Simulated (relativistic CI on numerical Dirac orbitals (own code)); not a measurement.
# Rf81+: sensitivity of the levels to the model

Base calculation: Dirac-Coulomb-Breit CI, orbitals from a KLI potential per configuration, QED by a radiative potential, unscaled Slater integrals.

Configurations in the expansion (outside the closed core [Ne]): 3s2 3p6 3d5, 3s2 3p5 3d6, 3s2 3p4 3d7, 3s 3p6 3d6, 3p6 3d7, 3s 3p5 3d7, 3s2 3p6 3d4 4s, 3s2 3p6 3d4 4p, 3s2 3p4 3d6 4s, 3s2 3p6 3d4 4d, 3s2 3p5 3d5 4s, 3s2 3p6 3d4 4f, 3s2 3p4 3d6 4p, 3s2 3p5 3d5 4p, 3s2 3p6 3d3 4s2, 3s 3p5 3d6 4s, 3s2 3p6 3d3 4s 4p, 3s 3p5 3d6 4p, 3s2 3p6 3d4 5s, 3s2 3p5 3d4 4s2, 3p6 3d6 4s, 3p6 3d5 4s2. Levels of other configurations are missing.

The lowest level and the first level of each name with at least 55 % of one term (blank where a level has no safe partner in the second run):

```json
{"Level": "3s2 3p6 3d5 2D_5/2", "Base (eV)": "0.00", "Shift (eV)": "0.00"}
{"Level": "3s2 3p6 3d5 2D_3/2", "Base (eV)": "406.48", "Shift (eV)": "+4.58"}
{"Level": "3s2 3p6 3d5 4G_9/2", "Base (eV)": "696.39", "Shift (eV)": "+16.92"}
{"Level": "3s2 3p6 3d5 2I_13/2", "Base (eV)": "697.78", "Shift (eV)": "+23.15"}
{"Level": "3s2 3p6 3d5 4D_1/2", "Base (eV)": "708.41", "Shift (eV)": "+10.80"}
{"Level": "3s2 3p6 3d5 2G_7/2", "Base (eV)": "720.01", "Shift (eV)": "+16.79"}
{"Level": "3s2 3p6 3d5 4F_5/2", "Base (eV)": "726.11", "Shift (eV)": "+11.70"}
{"Level": "3s2 3p6 3d5 2P_3/2", "Base (eV)": "774.78", "Shift (eV)": "+11.00"}
{"Level": "3s2 3p5 3d6 4H°_13/2", "Base (eV)": "1182.59", "Shift (eV)": "+23.69"}
{"Level": "3s2 3p5 3d6 4I°_15/2", "Base (eV)": "1193.02", "Shift (eV)": "+27.03"}
```

At this charge energies of transitions that change n are usually good to better than 1 %, and those within a shell (Δn = 0) to a few per cent.

Problem. One thing was changed in a second run, which moved the levels as shown. Which?
A. QED terms removed
B. configuration mixing switched off
C. Breit term removed
D. P86 correlation estimate

Solution. C. Breit term removed. The Breit term mainly narrows fine-structure intervals, so removing it widens them.

LS names give the leading component of a level, which can be under half, so a name can repeat, a term be missing and a line seem to break the LS rules.

Time and hardware: of two timed runs behind this, the shorter took 19 s of wall time and the longer 22 s, on one thread (processor not recorded).
